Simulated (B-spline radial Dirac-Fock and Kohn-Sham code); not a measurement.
## Sg: input and output of one calculation

ΔSCF core binding energies without Breit or QED terms, calculated with a radial finite-basis atomic code. Keys: rel is the Hamiltonian (dirac, or spin-free x2c and nr, where L3 and M5 stand for the whole 2p and 3d shells), method is hf or an exchange,correlation pair (spin-unpolarised, also for the hole states), nuc the nuclear model, radius_factor scales its radius, rmax is the box in bohr, h the logarithmic mesh step, order the B-spline order, points the quadrature points per cell, c_factor scales the speed of light, and damp, ndamp, maxit and tol steer the iteration. The run stops when the commutator error falls below 10·tol·max(1, Z/10), or the numerical noise floor, and the energy has settled to about 1e-8 Ha; the virial ratio is −V/T.

Input (task.json):

```json
{"items": [{"Z": 106, "q": 0, "cfg": [[1, 0, 2], [2, 0, 2], [2, 1, 6], [3, 0, 2], [3, 1, 6], [3, 2, 10], [4, 0, 2], [4, 1, 6], [4, 2, 10], [4, 3, 14], [5, 0, 2], [5, 1, 6], [5, 2, 10], [5, 3, 14], [6, 0, 2], [6, 1, 6], [6, 2, 4], [7, 0, 2]], "A": 269, "rrms": 5.9666, "do": "settings", "holes": ["K", "L3", "M5"],
  "settings": [{"rel": "dirac", "method": "pw91,pw91", "nuc": "fermi", "radius_factor": 1.0, "rmax": 45.0, "h": 0.3, "order": 7, "points": 10, "c_factor": 1.0, "maxit": 60, "damp": 0.8, "ndamp": 3, "tol": 1e-08}]}]}
```

Command: `python xray2_run.py task.json out`

Ground-state iterations:

```
iter   energy (Ha)        error
   1   -40743.42059171  5.72e+00
   2   -40745.43749713  2.02e+00
   3   -40747.85623403  1.64e+00
   4   -40748.28871724  1.33e+00
   5   -40748.21565988  1.40e-01
   6   -40747.92192801  1.58e-01
   7   -40748.40967877  4.70e-02
   8   -40748.46465142  1.92e-02
   9   -40748.46797447  5.94e-03
  10   -40748.46921669  1.17e-03
  11   -40748.46928271  8.55e-05
  12   -40748.46928303  4.66e-06
  13   -40748.46928304  1.87e-07
```

The ground state converged in 13 iterations, with total energy -40748.46928 Ha, virial ratio 1.74139 and highest orbital energy -3.26 eV. ΔSCF binding energies: K (1s) 166123.0 eV, L3 (2p3/2) 23950.7 eV, M5 (3d5/2) 5271.8 eV.
